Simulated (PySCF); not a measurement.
A species of formula C5H11OP has this rotational fingerprint, computed with CAM-B3LYP/def2-SVPD in PySCF (dipole) on a GFN2-xTB geometry, gas phase:

| Item | Value |
| --- | --- |
| Rotational constants | A = 3010, B = 1939, C = 1463 MHz |
| Dipole components | \|μa\| = 2.22 D, \|μb\| = 3.80 D, \|μc\| = 0.54 D |
| Inertial defect | -83.01 u·Å² |
| κ | -0.38 |

**Question.** Which structure is it? (One computed conformer of each.)
A. `[CH3:1][CH2:2][C@@H:3]1[CH2:4][CH2:5][P@@H:6]1=[O:7]` with C1–C2–C3–C4 177°, C2–C3–C4–C5 -95°, C3–C4–C5–P6 -18°, C4–C5–P6–O7 138°, C2–C3–P6–C5 101°
B. `[CH3:1][CH2:2][C@H:3]1[CH2:4][P@H:5](=[O:6])[CH2:7]1` with C1–C2–C3–C4 177°, C2–C3–C4–P5 101°, C3–C4–P5–O6 135°, C4–P5–C7–C3 -14°, C2–C3–C7–P5 -100°
C. `[CH3:1][CH:2]([CH3:3])[P:4]1(=[O:5])[CH2:6][CH2:7]1` with C1–C2–P4–O5 -172°

**Answer.** C. It is CC(C)P1(=O)CC1, an asymmetric top, point group C1. The candidates at the same level (rigid rotor, commonest isotopes):

```tsv
SMILES	A (MHz)	B (MHz)	C (MHz)	μa (D)	μb (D)	μc (D)	Δ (u·Å²)	point group	rotor
CC[C@@H]1CC[P@@H]1=O	2901	2070	1391	0.51	3.95	1.23	-55.15	C1	asymmetric top
CC[C@H]1C[P@H](=O)C1	5875	1202	1125	4.66	0.66	0.37	-57.48	C1	near-prolate asymmetric top
CC(C)P1(=O)CC1	3010	1939	1463	2.22	3.80	0.54	-83.01	C1	asymmetric top
```

`CC[C@H]1C[P@H](=O)C1` has A 95 % too high; `CC[C@@H]1CC[P@@H]1=O` has B 7 % too high. No structure here is proved a minimum.

Time and hardware: 3 timed runs behind this (TDDFT CAM-B3LYP/def2-SVPD; inputs of 18 atoms) took 64 s to 2.1 min of wall time each, on one thread of Arm Neoverse V1 (where recorded). Some hosts were shared with other jobs.
